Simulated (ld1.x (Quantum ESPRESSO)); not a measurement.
**Logarithmic derivatives: potassium (K), ultrasoft**

* Element: K (Z = 19)
* Generator: ld1.x (Quantum ESPRESSO) 7.5
* Type: ultrasoft
* Functional: Wu–Cohen
* Relativity: fully relativistic
* Frozen core: [Ne]
* Valence charge: 9
* Reference configuration: 3s2 3p6 4s0.75 4p0.25
* Partial waves: 3s (bound): rcut 2.05, rcutus 2.40 bohr; 4s (bound): rcut 2.05, rcutus 2.40 bohr; 3p (bound): rcut 2.25, rcutus 2.55 bohr; 4p (bound): rcut 2.25, rcutus 2.55 bohr; 3d channel at 0.05 Ry: rcut 2.05, rcutus 2.75 bohr
* Local potential: all-electron potential smoothed inside 2.20 bohr (lloc = -2)
* Core correction: none
* Augmentation charge: PSQ, inside the norm-conserving radii

Open shells are filled in proportion to 2j + 1 (rel_dist='average').

The phase is arctan(r·u′/u) with u = r·R(r), unwrapped; energies in Ry, scanned from -5 to 5 Ry. A pole is an energy at which the radial function vanishes at the test radius. The pseudo phase is shifted by a multiple of π to meet the all-electron one at the reference energy, and phase errors are pseudo minus all-electron; the curves can meet again beyond the range given. Levels narrower than the energy grid can be missing from the lists of poles.

Q: For each channel, where are the poles, and over which energies does the pseudopotential scatter like the atom?

A:

```json
{"channel": "s", "radius (bohr)": "3.00", "reference energy (Ry)": "-0.18", "poles, all-electron": "-2.58, 2.33", "poles, pseudo": "-2.58, 2.28", "unbroken range about the reference energy with phases within 0.05 rad": "below 4.0", "phase error 1 Ry above the reference energy (rad)": "-0.003"}
{"channel": "p1/2", "radius (bohr)": "3.00", "reference energy (Ry)": "-0.07", "poles, all-electron": "-1.33, 3.07", "poles, pseudo": "-1.33, 3.00", "unbroken range about the reference energy with phases within 0.05 rad": "below 4.8", "phase error 1 Ry above the reference energy (rad)": "-0.008"}
{"channel": "p3/2", "radius (bohr)": "3.00", "reference energy (Ry)": "-0.07", "poles, all-electron": "-1.30, 3.09", "poles, pseudo": "-1.30, 3.02", "unbroken range about the reference energy with phases within 0.05 rad": "below 4.8", "phase error 1 Ry above the reference energy (rad)": "-0.008"}
{"channel": "d3/2", "radius (bohr)": "3.00", "reference energy (Ry)": "0.05", "poles, all-electron": "0.60, 4.16", "poles, pseudo": "0.69", "unbroken range about the reference energy with phases within 0.05 rad": "below 0.7", "phase error 1 Ry above the reference energy (rad)": "+0.089"}
{"channel": "d5/2", "radius (bohr)": "3.00", "reference energy (Ry)": "0.05", "poles, all-electron": "0.60, 4.17", "poles, pseudo": "0.69", "unbroken range about the reference energy with phases within 0.05 rad": "below 0.7", "phase error 1 Ry above the reference energy (rad)": "+0.089"}
```

Phases in the d3/2 channel:

| E (Ry) | all-electron | pseudo |
| --- | --- | --- |
| -5.00 | 1.424 | 1.424 |
| -4.74 | 1.420 | 1.421 |
| -4.48 | 1.416 | 1.417 |
| -4.22 | 1.411 | 1.412 |
| -3.96 | 1.406 | 1.407 |
| -3.70 | 1.401 | 1.402 |
| -3.44 | 1.394 | 1.396 |
| -3.18 | 1.387 | 1.389 |
| -2.92 | 1.380 | 1.382 |
| -2.66 | 1.371 | 1.373 |
| -2.40 | 1.361 | 1.363 |
| -2.14 | 1.349 | 1.352 |
| -1.88 | 1.334 | 1.338 |
| -1.62 | 1.317 | 1.321 |
| -1.36 | 1.294 | 1.299 |
| -1.10 | 1.264 | 1.270 |
| -0.84 | 1.220 | 1.228 |
| -0.58 | 1.149 | 1.158 |
| -0.32 | 1.008 | 1.018 |
| -0.06 | 0.573 | 0.578 |
| 0.20 | -0.844 | -0.827 |
| 0.46 | -1.449 | -1.412 |
| 0.72 | -1.640 | -1.587 |
| 0.98 | -1.758 | -1.679 |
| 1.24 | -1.873 | -1.746 |
| 1.50 | -2.033 | -1.809 |
| 1.76 | -2.337 | -1.879 |
| 2.02 | -3.039 | -1.969 |
| 2.28 | -3.874 | -2.100 |
| 2.54 | -4.261 | -2.318 |
| 2.80 | -4.435 | -2.715 |
| 3.06 | -4.532 | -3.327 |
| 3.32 | -4.594 | -3.855 |
| 3.58 | -4.640 | -4.153 |
| 3.84 | -4.676 | -4.319 |
| 4.10 | -4.706 | -4.420 |
| 4.36 | -4.733 | -4.487 |
| 4.62 | -4.758 | -4.536 |
| 4.88 | -4.785 | -4.573 |

The calculation behind this needed 1.6 s on one thread (processor not recorded).
